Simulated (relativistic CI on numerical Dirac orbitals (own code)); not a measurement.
What each ingredient does to the levels of Ds106+

Base calculation: Dirac-Coulomb-Breit CI, separate exchange-only KLI orbitals for each configuration, QED by a radiative potential, unscaled Slater integrals.

Configurations in the expansion (outside the closed core 1s2): 2s2, 2s.2p, 2p2, 2p.3s, 2p.3p, 2s.3s, 2s.3p, 2s.3d, 2s.4s, 2s.4p, 2s.4d, 2s.4f, 2s.5s, 2s.5p, 3s2, 2s.5d, 2s.5f, 2s.5g, 3s.3p, 3p2. Levels of other configurations are missing.

Variants: (1) configuration mixing switched off; (2) Breit term removed. Shifts of the energy above 2s2 1S_0, in eV, for the lowest level and the first level of each name with at least 55 % of one term (blank where a level changes its place among those of its configuration and J or its character, or is not in the variant):

| Level | Base | Δ(1) | Δ(2) |
| --- | --- | --- | --- |
| 2s2 1S_0 | 0.0 | 0.0 | 0.0 |
| 2s.2p 3P°_0 | 305.1 | -15.4 | -84.2 |
| 2s.2p 3P°_1 | 344.2 | -15.5 | -56.4 |
| 2p2 3P_0 | 872.0 | -29.2 | -176.2 |
| 2s.2p 3P°_2 | 10737.4 | -17.0 | +45.8 |
| 2s.2p 1P°_1 | 10902.0 | -16.7 | +28.7 |
| 2p2 3P_1 | 11202.1 | -16.5 | -51.8 |
| 2p2 1D_2 | 11211.4 | -16.3 | -23.1 |
| 2p2 3P_2 | 21690.4 | -16.8 | +64.6 |
| 2p2 1S_0 | 21812.0 | -18.1 | +30.9 |
| 2s.3s 3S_1 | 30035.6 | -16.4 | +68.3 |
| 2s.3s 1S_0 | 30114.9 | -11.6 | +59.3 |
| 2s.3p 3P°_1 | 30166.7 | -13.7 | +49.7 |
| 2s.3p 3P°_0 | 30177.2 | -17.2 | +37.0 |
| 2p.3s 3P°_0 | 30401.0 | -17.4 | -16.2 |
| 2p.3s 3P°_1 | 30403.8 | -20.4 | -6.9 |
| 2p.3p 3D_1 | 30456.2 | -17.1 | -24.0 |
| 2p.3p 3P_0 | 30590.4 | -23.7 | -42.1 |
| 2s.3p 3P°_2 | 33274.4 | -17.1 | +72.8 |
| 2s.3p 1P°_1 | 33289.1 | -17.3 | +70.8 |
| 2s.3d 3D_1 | 33322.7 | -17.1 | +76.6 |
| 2s.3d 3D_2 | 33323.4 | -16.4 | +87.4 |

At this charge energies of transitions that change n are usually good to better than 1 %, and those within a shell (Δn = 0) to a few per cent.

Ionisation energy from the two ground configurations alone: base 51597.1 eV; Breit term removed 51683.8 eV. The NIST ASD value (theoretical) is 51600 eV.

LS names give the leading component of a level, which can be under half, so a name can repeat, a term be missing and a line seem to break the LS rules.

Timing: 3 timed runs behind this took 0.45 to 1.4 s of wall time each, on one thread (processor not recorded).
